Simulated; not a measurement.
Ideal-gas functions of Cl₂HOSV (`[OH][V](=[S])([Cl])[Cl]`) at 298.15 K and 1 bar, from a frequency run at PBE0-D4/def2-TZVP.

Molar mass 170.92 g/mol, point group Cs (symmetry number 1), electronic degeneracy 1, moments of inertia 277.175, 307.339, 402.487 u Å². Harmonic wavenumbers (cm⁻¹, unscaled): 134, 156, 170, 190, 234, 376, 435, 499, 613, 695, 797, 3805.

Use S(trans) = R[1.5 ln M + 2.5 ln T − 1.1517]; rotational temperatures θ = 24.2544 K / I; S(rot) = R[ln(√π/σ · √(T³/θAθBθC)) + 1.5]; for each mode x = 1.438777 ν̃/T, S = R[x/(eˣ − 1) − ln(1 − e⁻ˣ)] and H = RT x/(eˣ − 1); 1 cm⁻¹ = 0.0119627 kJ/mol; R = 8.31446 J/(mol·K).

Q: By hand: the entropy, in J/(mol·K).

A: Translation 173.0. Rotation: θ = 0.0875, 0.0789, 0.0603 K, giving 120.6. Vibration, mode by mode: 12.08, 10.87, 10.19, 9.32, 7.73, 4.42, 3.52, 2.76, 1.79, 1.31, 0.88, 0.00, in all 64.9. Electronic 0.0. Sum 358.5 J/(mol·K).

Q: By hand: H − E and G − E in kJ/mol, counted from the electronic energy.

A: Zero-point energy ½ × 8104 × 0.0119627 = 48.5; thermal vibration 11.0; translation, rotation and pV give 4 RT = 9.9. H − E = 69.4 kJ/mol, and G − E = 69.4 − 298.15 × 358.5/1000 = -37.5 kJ/mol.

Vibration gives 18 % of the entropy, 12.1 J/(mol·K) of it from the mode under 150 cm⁻¹: soft modes count most, and the harmonic formula is weakest for them. The sum counts one conformer and one mirror image; others add a mixing term.

Wall times of runs on this molecule (6 atoms): PBE0-D4/def2-TZVP relaxation, 47 s; PBE0-D4/def2-TZVP vibrational analysis, 1.9 min. They ran on 4 threads (processor not recorded). The program was a development build.
